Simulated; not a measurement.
Charge is removed step by step from the 3s1/2 level of Rn3+, starting from [Hg] 6p3. All-electron calculation, Dirac Kohn-Sham, PBE, spin-unpolarised, spherical densities, finite nucleus; open shells are shared between the two j in proportion to 2j + 1; Fermi nuclear charge, rms radius 5.6915 fm. Program: a radial shooting solver on a logarithmic mesh with Libxc functionals.

removed (e)  E - E(0) (eV)  eigenvalue (eV)  E minus straight line (eV)
0                    0.000          -4419.4                       0.000
0.125               553.06          -4429.6                      -4.463
0.25                1107.4          -4439.7                      -7.659
0.375               1663.0          -4449.9                      -9.584
0.5                 2219.9          -4460.1                     -10.233
0.625               2778.0          -4470.4                      -9.604
0.75                3337.5          -4480.7                      -7.691
0.875               3898.2          -4491.0                      -4.491
1                   4460.2          -4501.3                       0.000

Removing the whole electron costs 4460.2 eV by Delta-SCF, against 4419.4 eV from minus the eigenvalue at the starting occupation. Slater's transition state (half an electron removed) gives 4460.1 eV. Integrating minus the eigenvalue over the occupation (Janak's theorem) gives 4460.2 eV. The mean slope of the eigenvalue, de/dn, is 81.9 eV per electron.

Run times: 9 timed runs behind this took 0.19 to 0.22 s of wall time each (median 0.19 s), on one thread (processor not recorded).
